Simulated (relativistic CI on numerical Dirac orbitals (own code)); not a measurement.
# Ts25+: q coefficients and field-shift factors

Method of calculation: Dirac-Coulomb-Breit CI, KLI orbitals optimised for each configuration, derivatives by finite differences, unscaled Slater integrals, QED left out (own radial code, finite nucleus).

Configurations in the expansion (outside the closed core [Rn]): 5f⁶, 5f⁵7s, 5f⁴7s². Levels of other configurations are missing.

With x = (α/α₀)² − 1 an excitation energy changes as ω = ω₀ + qx; K = 2q/ω₀ is the relative enhancement. Terms are leading LS components, so labels can repeat. The field-shift factor is F = δν/δ⟨r²⟩ for the transition from the lowest level.

Lowest level 5f⁶ ³P0.

```csv
Level,ω₀ (cm⁻¹),q (cm⁻¹),F (GHz/fm²)
5f⁶ ⁵D1,66775.0,75140,63.5
5f⁶ ⁷F2,97973.8,86820,78.6
5f⁶ ³H6,102774.7,71920,70.6
5f⁶ ⁷F3,111270.5,84140,80.2
5f⁶ ⁵G4,120908.0,84850,83.1
5f⁶ ³H5,123288.4,82480,82.3
5f⁶ ⁷F0,146358.9,147800,129
5f⁶ ⁷F2,154717.9,133800,122
5f⁶ ⁵G6,166087.4,148200,134
5f⁶ ⁷F3,167343.7,146200,133
5f⁶ ⁷F1,174480.5,154300,140
5f⁶ ⁷F4,176990.2,148900,137
5f⁶ ⁵L7,179937.7,144500,135
```

At this charge energies of transitions that change n are usually good to better than 1 %, and those within a shell (Δn = 0) to a few per cent. Terms inside the open d or f shell come out 10 to 20 % too wide with unscaled integrals.

Which transition from the lowest level has the largest |K|?

5f⁶ ⁵D1 at 66775.0 cm⁻¹, K = 2.25.
